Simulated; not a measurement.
Reactions of C$_{2}$H$_{7}$FOSi (`CO[SiH](C)F`).

Program: an electronic-structure code. Geometries: PBE0-D4/def2-TZVP. ΔE: electronic, gas phase. CCSD(T)/CBS adds triple-zeta CCSD(T) − MP2 to the extrapolated MP2 energy (def2 sets, frozen cores). This one scheme is used for every species. For Se outer-core shells are correlated without core-valence functions, which leaves a few kJ/mol of doubt a bond. Scalar relativity is left out up to krypton. Each species was taken in one conformer, which may not be the lowest.

| reaction | CCSD/CBS(def2) (kJ/mol) | CCSD(T)/CBS(def2) (kJ/mol) |
| --- | --- | --- |
| `CO[SiH](C)F` + `BC` → `BC[SiH](C)F` + CH₃OH | 99 | 96 |
| `CO[SiH](C)F` + `BO` → `BO[SiH](C)F` + CH₃OH | 9 | 10 |
| `CO[SiH](C)F` → CH₄ + `CO[Si]F` | 142 | 140 |
| `CO[SiH](C)F` + H₂Se → `CO[SiH](C)[SeH]` + H–F | 87 | 82 |

Largest T1 diagnostic: 0.014, for `CO[Si]F`.

Wall times of runs on species here: PBE0-D4/def2-TZVP vibrational analysis (8 runs), 1.2 s to 2.8 min each. They ran on 2 to 4 threads of AMD EPYC 7R13 or Arm Neoverse V1 (where recorded). Some shared hosts; development build.
